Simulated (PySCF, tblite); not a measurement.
Isomers of C6H7ClN2, one GFN2-xTB conformer each. Single-point energies are computed at PBE0/pcSseg-1 (PySCF, gas phase, no added dispersion term), electronic only.

| SMILES | GFN2-xTB relative energy (kcal/mol) |
| --- | --- |
| C=CCn1cc(Cl)cn1 | 7.2 |
| Clc1ccnn1C1CC1 | 0.0 |

Conformers: `[CH2:1]=[CH:2][CH2:3][n:4]1[cH:5][c:6]([Cl:7])[cH:8][n:9]1` with C1–C2–C3–N4 127°, C2–C3–N4–C5 -63°; `[Cl:1][c:2]1[cH:3][cH:4][n:5][n:6]1[CH:7]1[CH2:8][CH2:9]1` with N5–N6–C7–C8 35°.

Problem. What does PBE0/pcSseg-1 give for the same structures?

Solution. 
| SMILES | PBE0/pcSseg-1 E (Eh) | PBE0/pcSseg-1 (kcal/mol) | GFN2-xTB (kcal/mol) | point group |
| --- | --- | --- | --- | --- |
| C=CCn1cc(Cl)cn1 | -801.89125 | 0.0 | 7.2 | C1 |
| Clc1ccnn1C1CC1 | -801.88787 | 2.1 | 0.0 | Cs |

GFN2-xTB puts Clc1ccnn1C1CC1 lowest instead. As drawn, the lower has a C=C bond outside aromatic rings, which the higher lacks; the higher has a three-membered ring, which the lower lacks. Neighbours under 2.5 kcal/mol apart (C=CCn1cc(Cl)cn1 and Clc1ccnn1C1CC1) can change places with a better method, another conformer or zero-point energy.

Problem. Which frontier levels, dipoles and rotational constants go with these structures?

Solution. 
```
         SMILES  HOMO (eV, PBE0/pcSseg-1)  LUMO (eV)  dipole (D)       A, B, C (MHz)
C=CCn1cc(Cl)cn1                     -6.96      -0.26        2.91  3315, 705.9, 605.6
 Clc1ccnn1C1CC1                     -7.06       0.22        0.94   2096, 1248, 833.4
```

Problem. What happens when harmonic zero-point energies from GFN2-xTB frequencies are added?

Solution. 
```csv
SMILES,ZPE (kcal/mol),electronic (kcal/mol),with ZPE (kcal/mol)
C=CCn1cc(Cl)cn1,74.9,0.0,0.0
Clc1ccnn1C1CC1,76.0,2.1,3.2
```

The zero-point energies span 1.1 kcal/mol. The order is unchanged.

Problem. As an exercise, what shares would exp(−E/RT) give at 1000 K from these electronic energies alone (no entropy, no degeneracies)?

Solution. RT = 1.987 kcal/mol: C=CCn1cc(Cl)cn1 74.4 %, Clc1ccnn1C1CC1 25.6 %.

Wall time of the runs with 16 atoms in the input: PBE0/pcSseg-1 NMR shielding in PySCF (2 runs), 41 to 48 s each. They ran on one thread of Arm Neoverse V1 or Intel Xeon Platinum 8488C. Each time covers all that its run computed. The hosts were shared with other jobs.
